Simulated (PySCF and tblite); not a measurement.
Values are calculated unless marked as measured or tabulated.
## Conformers and averaged properties: C₁₀H₁₂, numbered as in [CH2:1]=[CH:2][c:3]1[cH:4][cH:5][cH:6][cH:7][c:8]1[CH2:9][CH3:10]

Geometries GFN2-xTB; weights from PBE0-D3(BJ)/6-31G* energies and GFN2-xTB thermal corrections, with symmetry numbers and mirror pairs. Conformers within 2.5 kcal/mol (GFN2-xTB free energy) were kept, 6 at most. GIAO shieldings: PBE0/6-31G*. Shifts are against TMS (¹H), TMS (¹³C) at the same level; of two unlike H on one atom, a is the less shielded. Codes: tblite and PySCF.

Torsions listed: C1–C2–C3–C4, C3–C8–C9–C10. Of a mirror pair one member is shown.

```csv
conformer,shape,symmetry,E(GFN2) kcal/mol,E(DFT) kcal/mol,G(298.15 K) kcal/mol,weight %,dipole D
1,"34°, 73°",C1 (pair),0.00,0.00,0.00,60.6,0.28
2,"35°, -92°",C1 (pair),0.41,0.47,0.40,31.0,0.35
3,"37°, 171°",C1 (pair),1.48,1.12,1.17,8.4,0.47
```

Weights (%) against temperature:

```csv
T (K),1,2,3,S(mix) cal/mol/K
250,65.1,28.6,6.3,2.99
298.15,60.6,31.0,8.4,3.12
350,56.9,32.6,10.4,3.21
```

Averaged shifts at 298.15 K. ¹H: 7.57 (H4, 1H), 7.33 (H6, 1H), 7.33 (H5, 1H), 7.28 (H7, 1H), 7.26 (H2, 1H), 5.72 (H1a, 1H), 5.44 (H1b, 1H), 2.79 (H9, 2H), 1.24 (H10, 3H) ppm. ¹³C: 134.4 (C8), 131.3 (C2), 130.6 (C3), 123.2 (C7), 122.4 (C6), 122.0 (C4), 120.7 (C5), 112.4 (C1), 30.0 (C9), 17.8 (C10) ppm.

Coordinates of conformer 1 (Å):

```xyz
22

C    -0.729    2.728    0.676
C    -0.606    1.439    0.966
C     0.401    0.549    0.387
C     1.669    1.047    0.086
C     2.646    0.239   -0.459
C     2.371   -1.094   -0.712
C     1.119   -1.601   -0.413
C     0.126   -0.803    0.139
C    -1.233   -1.393    0.393
C    -2.238   -0.935   -0.665
H    -0.097    3.215   -0.047
H    -1.482    3.342    1.139
H    -1.290    0.991    1.675
H     1.889    2.082    0.302
H     3.622    0.646   -0.683
H     3.127   -1.736   -1.139
H     0.906   -2.642   -0.613
H    -1.162   -2.483    0.371
H    -1.595   -1.106    1.383
H    -1.902   -1.233   -1.656
H    -2.340    0.148   -0.650
H    -3.213   -1.381   -0.481
```

Shifts are unscaled: against experiment ¹³C can be off by 15 ppm or more and ¹H by 0.8 ppm.

Search and properties took 66 s on 1 thread of Intel Xeon 6975P-C, shared host (rough), launched as `OMP_NUM_THREADS=1 python ens_run.py task.json out`.
